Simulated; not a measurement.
Reaction (ligand exchange at the Si–C bond): `N[SiH](O)CBr` + NH₃ → `N[SiH](N)O` + `CBr`

Calculated with an electronic-structure code (gas phase, PBE0-D4/def2-TZVP geometries, no zero-point term in ΔE). CCSD(T)/CBS is the MP2 limit (def2-TZVPP, def2-QZVPP) plus CCSD(T) − MP2 in def2-TZVPP, frozen cores. This one scheme is used for every species. DFT in def2-TZVPP. B3LYP here is the variant with VWN-RPA as its local correlation; programs differ in this. For Br outer-core shells are correlated without core-valence functions, which leaves a few kJ/mol of doubt a bond. Scalar relativity is left out up to krypton. Each species was taken in one conformer, which may not be the lowest.

```csv
level,ΔE (kJ/mol),difference from CCSD(T)/CBS
PBE-D4,-63.9,5.6
B3LYP-D4,-70.9,-1.4
B2PLYP,-76.4,-6.9
r2SCAN,-72.3,-2.8
B3LYP,-78.5,-9.0
MP2/def2-TZVPP,-71.2,-1.7
CCSD(T)/def2-TZVPP,-70.7,-1.2
MP2/def2-QZVPP,-70.8,-1.3
SCS-MP2/def2-QZVPP,-73.9,-4.4
CCSD/CBS(def2),-72.2,-2.7
CCSD(T)/CBS,-69.5,0
```

Largest T1 diagnostic among the species: 0.010.

In def2-TZVPP, CCSD(T) changes the Hartree–Fock value by +17.0 kJ/mol (the triples alone add +2.7 kJ/mol) and MP2 changes it by +16.4 kJ/mol. The D4 term adds +7.6 kJ/mol with B3LYP and +4.3 kJ/mol with PBE0; it sums over pairs of atoms, weighted by their polarisabilities, and B3LYP, whose exchange is more repulsive, gets the larger term.

CCSD(T)/CBS has its own doubt, a few kJ/mol and more with outer-core shells, so smaller differences from it don't rank the levels.

Wall-clock times of runs on species here (4 to 11 atoms): PBE-D4/def2-TZVPP single point (4 runs), 1.1 to 4.2 s each; B3LYP-D4/def2-TZVPP single point (4 runs), 0.83 to 9.5 s each; CCSD(T)/def2-QZVPP single point, 10 s; PBE0-D4/def2-TZVP vibrational analysis (3 runs), 7.5 s to 2.7 min each. They ran on 2 threads of AMD EPYC 7R13 (where recorded). Some hosts were shared with other jobs. The program was a development build.
